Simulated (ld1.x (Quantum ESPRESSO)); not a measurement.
**Building the ultrasoft potential for rubidium (PBE, fully relativistic).**

ld1.x (Quantum ESPRESSO) 7.5 input, shortened:

```
&input
   title='Rb', zed=37., rel=2, dft='PBE', iswitch=3,
   config='[Kr] 4d-2 5s1 5p0', rel_dist='average'
 /
 &inputp
   pseudotype=3, tm=.true., lloc=-2, rcloc=2.40,
   nlcc=.false.,
   which_augfun='PSQ', rmatch_augfun=2.20
 /
6
4S  1  0   2.00   0.00  2.10  2.90  0.0
5S  2  0   1.00   0.00  2.10  2.90  0.0
4P  2  1   6.00   0.00  2.35  2.55  0.0
5P  3  1   0.00   0.00  2.35  2.55  0.0
4D  3  2  -2.00   0.15  2.00  2.55  0.0
4D  3  2  -2.00   1.90  2.00  2.55  0.0
 &test
   configts(1)='4s2 4p6 5s1 5p0'
 /
```

Open shells are filled in proportion to 2j + 1 (rel_dist='average').

All-electron outer shells of the reference configuration (PBE, scalar-relativistic, ld1.x):

```csv
shell,level (eV),outermost node (bohr),outermost maximum (bohr)
3p,-224.88,0.19,0.44
3d,-103.96,–,0.39
4s,-31.89,0.62,1.25
4p,-15.96,0.64,1.42
5s,-2.23,1.79,4.38
5p,-0.75,2.21,6.21
```

(1) Estimate the cutoffs (Ry, on a coarse ladder) from which the occupation-weighted sum of valence levels, in a spherical-Bessel basis at the reference potential, stays within 10 and 1 mRy of its value at 400 Ry.

(2) What does a ghost test show?

(3) Is the overlap operator S = 1 + Σ q|β⟩⟨β| positive definite (Bessel basis up to 400 Ry)?

Results:

(1) 12 Ry and 21 Ry.

(2) No extra level below or beside the all-electron valence levels (s, p1/2, p3/2, d3/2, d5/2, f tested).

(3) Yes: its lowest eigenvalue is 0.06 (s channel).

Its largest configuration-test error is -85 meV (4s2 4p5 5s1 5p0). 1 of 5 tests not solved or not reliable. Not counted: 4s1 4p6 5s1 5p0 (solver errors, printed error -7.3 eV).

Cost: the run behind this took 2.8 s on one thread (processor not recorded).
